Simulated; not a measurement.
A set of 12 reactions (redistribution), with CCSD(T)/CBS values in kJ/mol:

```
                                                                                                   reaction      ΔE
`[OH][Al]([SH])[O][SiH3]` + `C[O][GeH]([CH3])[SiH3]` → `C[O][Al]([OH])[O][SiH3]` + `[CH3][GeH]([SiH3])[SH]`   -41.2
      `[NH]=[Nb]([NH2])([NH2])[F]` + `C[Si](Cl)(Cl)C#N` → `[NH]=[Nb]([NH2])([NH2])[Cl]` + `C[Si](F)(Cl)C#N`   -53.7
                                     `C[BH][Al]([OH])[F]` + `CNC[SeH]` → `CBNC` + `[OH][Al]([F])[CH2][SeH]`  -256.6
                          `[AlH2]/[N]=C\[SeH]` + `[SiH3]CC[SiH3]` → `[SiH3]CC[SeH]` + `[AlH2]/[N]=C\[SiH3]`    37.6
                                          `CO[SiH2]O[SiH](O)F` + `B[Se]C` → `CO[SiH2][Se]C` + `BO[SiH](O)F`    34.0
                                       `O[SiH](I)CF` + `O=[CH][AlH][OH]` → `O=C[SiH](O)CF` + `[OH][AlH][I]`   -70.7
                                  `C=C[SiH2]N[SiH3]` + `C=C([SiH3])S` → `[SiH3]N[SiH2]S` + `C=CC(=C)[SiH3]`   -93.1
                                                            `NB([SeH])CO` + `BOCO` → `NB(O)[SeH]` + `BOCCO`  -128.4
                      `BO[SiH](S)Cl` + `O[SiH2][SiH]([SiH3])Cl` → `BO[SiH]([SiH3])Cl` + `O[SiH2][SiH](S)Cl`     8.2
                          `[OH][GaH][GeH3]` + `F[Si](F)(F)[AlH2]` → `[OH][GaH][Si](F)(F)F` + `[AlH2][GeH3]`     0.7
                                          `BC(C)=S` + `CN([SiH3])[SiH2]Cl` → `CBC(C)=S` + `[SiH3]N[SiH2]Cl`   -80.6
                                        `C[SiH](N)O[SiH3]` + `B[SiH2]CN` → `B[SiH2][SiH](C)N` + `NCO[SiH3]`   168.1
```

Computed with an electronic-structure code on PBE0-D4/def2-TZVP structures; ΔE is electronic, products minus reactants. CBS: MP2 limit from def2 TZ/QZ plus the TZ coupled-cluster correction, frozen cores. Double bonds are as drawn, so ΔE can hold a change between cis and trans. DFT in def2-TZVPP. B3LYP here is the variant with VWN-RPA as its local correlation; programs differ in this. Elements past krypton have def2 core potentials. For Ga, Ge, I, Nb, Se outer-core shells are correlated without core-valence functions, which leaves a few kJ/mol of doubt a bond. Scalar relativity is left out up to krypton. One conformer a species, not always the lowest. Close contacts that the SMILES don't draw, and that count in the energies: Se···Al 2.74 Å in `[OH][Al]([F])[CH2][SeH]`; S···B 2.13 Å in `BC(C)=S`; S···B 2.24 Å in `CBC(C)=S`.

Question: Give the mean, mean absolute and largest difference (level minus CCSD(T)/CBS, kJ/mol) for: PBE-D4, PBE0-D4, B3LYP-D4, ωB97X-V, B2PLYP, PBE, PBE0, HF/def2-TZVPP, SCS-MP2/def2-TZVPP, CCSD/def2-TZVPP, HF/def2-QZVPP, SCS-MP2/def2-QZVPP, MP2/CBS(def2), CCSD/CBS(def2). (Best estimate.)

Answer: Computed: 
| level | mean | mean absolute | largest |
| --- | --- | --- | --- |
| PBE-D4 | 0.6 | 8.9 | -37.9 |
| PBE0-D4 | -0.3 | 5.5 | -23.3 |
| B3LYP-D4 | 0.5 | 4.0 | -10.1 |
| ωB97X-V | 1.8 | 4.3 | 12.3 |
| B2PLYP | -0.1 | 1.5 | 5.6 |
| PBE | 0.4 | 8.5 | -37.6 |
| PBE0 | -0.5 | 5.1 | -22.8 |
| HF/def2-TZVPP | -1.0 | 6.7 | 18.1 |
| SCS-MP2/def2-TZVPP | 0.3 | 2.0 | 7.0 |
| CCSD/def2-TZVPP | 0.1 | 1.2 | 4.1 |
| HF/def2-QZVPP | -0.9 | 7.1 | 20.7 |
| SCS-MP2/def2-QZVPP | 0.2 | 2.4 | 10.4 |
| MP2/CBS(def2) | -0.7 | 3.7 | 10.2 |
| CCSD/CBS(def2) | 0.0 | 1.5 | 5.5 |

The largest T1 diagnostic in the set is 0.020, for `[NH]=[Nb]([NH2])([NH2])[F]` (customary mark 0.02).

CCSD(T)/CBS is a level of theory with its own doubt, and the functionals carry their triple-zeta basis error, so these figures describe this set and don't rank the functionals.

Wall-clock times of runs on species here (5 to 15 atoms): PBE-D4/def2-TZVPP single point (48 runs), 0.95 to 8 s each on 2 to 4 threads, plus one NVIDIA H100 GPU for 4 of the runs; B3LYP-D4/def2-TZVPP single point (48 runs), 1.6 to 23 s each on 2 to 4 threads, plus one NVIDIA H100 GPU for 4 of the runs; wB97X-V/def2-TZVPP single point (48 runs), 2.5 to 27 s each on 2 to 4 threads, plus one NVIDIA H100 GPU for 4 of the runs; MP2/def2-QZVPP single point (47 runs), 2.9 to 59 s each on 2 to 4 threads, plus one NVIDIA H100 GPU for 7 of the runs; PBE0-D4/def2-TZVP relaxation (48 runs), 3.8 s to 2.3 min each on 2 to 4 threads, plus one NVIDIA H100 GPU for 7 of the runs; PBE0-D4/def2-TZVP vibrational analysis (30 runs), 31 s to 5.5 min each on 2 to 4 threads, plus one NVIDIA H100 GPU for 4 of the runs. They ran on various AMD EPYC, Arm Neoverse and Intel Xeon processors (where recorded). Some hosts and some GPUs were shared with other jobs. The program was a development build.
